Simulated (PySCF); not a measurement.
A series of related compounds

GIAO PBE0/pcSseg-1 with x2c-TZVPall-2c (s decontracted) on the heavy atoms, X2C, PBE0-D3(BJ)/def2-SVP geometries, gas phase, PySCF. M is the heaviest atom of each compound, L the lightest kind of atom bonded to it; the spin change is spin–orbit less spin-free X2C; one conformer each, equivalent atoms averaged; a dash stands where the basis or a missing run makes a value unusable.

Known, with spin–orbit coupling:
```tsv
compound	M	σ(M), ppm	L	σ(L), ppm	spin change at L, ppm	size of Vzz(M), au
Mo(NCH)(CO)5	Mo	1477	C	-32.5	+5.2	0.71
Mo(CNH)(CO)5	Mo	1793	C	10.4	+5.3	0.07
```

Question: Order these by σ(Mo) at this level, least shielded first.
A. Mo(CS)(CO)5
B. Mo(C2H2)(CO)5
C. Mo(PH3)(CO)5
D. Mo(C(OH)H)(CO)5
E. Mo(NH3)(CO)5
F. Mo(H2S)(CO)5

Answer: E (1381 ppm), D (1437 ppm), F (1479 ppm), A (1593 ppm), B (1673 ppm), C (1761 ppm).

All values:
| compound | M | σ(M), ppm | L | σ(L), ppm | spin change at L, ppm | size of Vzz(M), au |
| --- | --- | --- | --- | --- | --- | --- |
| Mo(NH3)(CO)5 | Mo | 1381 | C | -35.1 | +5.7 | 0.93 |
| Mo(CS)(CO)5 | Mo | 1593 | C | -154.1 | +7.4 | 0.41 |
| Mo(C(OH)H)(CO)5 | Mo | 1437 | C | -166.3 | +5.4 | 0.57 |
| Mo(PH3)(CO)5 | Mo | 1761 | C | -32.3 | +5.5 | 0.61 |
| Mo(H2S)(CO)5 | Mo | 1479 | C | -34.4 | +6.1 | 1.23 |
| Mo(C2H2)(CO)5 | Mo | 1673 | C | 107.9 | +2.1 | 0.50 |

Run times: 16 timed runs behind this (inputs of 13 to 15 atoms) took 3 to 17 min of wall time each (median 6.9 min), on one thread of various Arm Neoverse and Intel Xeon processors. The hosts were shared with other jobs, which can slow a run.
